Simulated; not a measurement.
The radium ion Ra4+, configuration [Hg] 6p4. All-electron calculation, Dirac Kohn-Sham, PBE, spin-unpolarised, spherical densities, finite nucleus; open shells fill j = l - 1/2 first; Fermi nuclear charge, rms radius 5.7211 fm. Program: a radial shooting solver on a logarithmic mesh with Libxc functionals.

Unscreened Slater integrals over Kohn-Sham orbitals (hartree). Large and small components are both included.

integral,value
"F0(6p3/2,6p3/2)",0.45016
"F2(6p3/2,6p3/2)",0.24864
"F0(6p3/2,6p1/2)",0.47119
"G2(6p3/2,6p1/2)",0.24933
"F0(6p3/2,6s1/2)",0.49066
"G1(6p3/2,6s1/2)",0.29901
"F0(6p3/2,5d5/2)",0.54561
"F2(6p3/2,5d5/2)",0.18471
"G1(6p3/2,5d5/2)",0.057544
"G3(6p3/2,5d5/2)",0.054601
"F0(6p1/2,6p1/2)",0.49723
"F0(6p1/2,6s1/2)",0.52189
"G1(6p1/2,6s1/2)",0.35871
"F0(6p1/2,5d5/2)",0.59364
"G3(6p1/2,5d5/2)",0.079644
"F0(6s1/2,6s1/2)",0.55216
"F0(6s1/2,5d5/2)",0.64566
"G2(6s1/2,5d5/2)",0.12460
"F0(5d5/2,5d5/2)",0.89514
"F2(5d5/2,5d5/2)",0.47449
"F4(5d5/2,5d5/2)",0.32176

Cost: the run behind this took 0.15 s on one thread (processor not recorded).
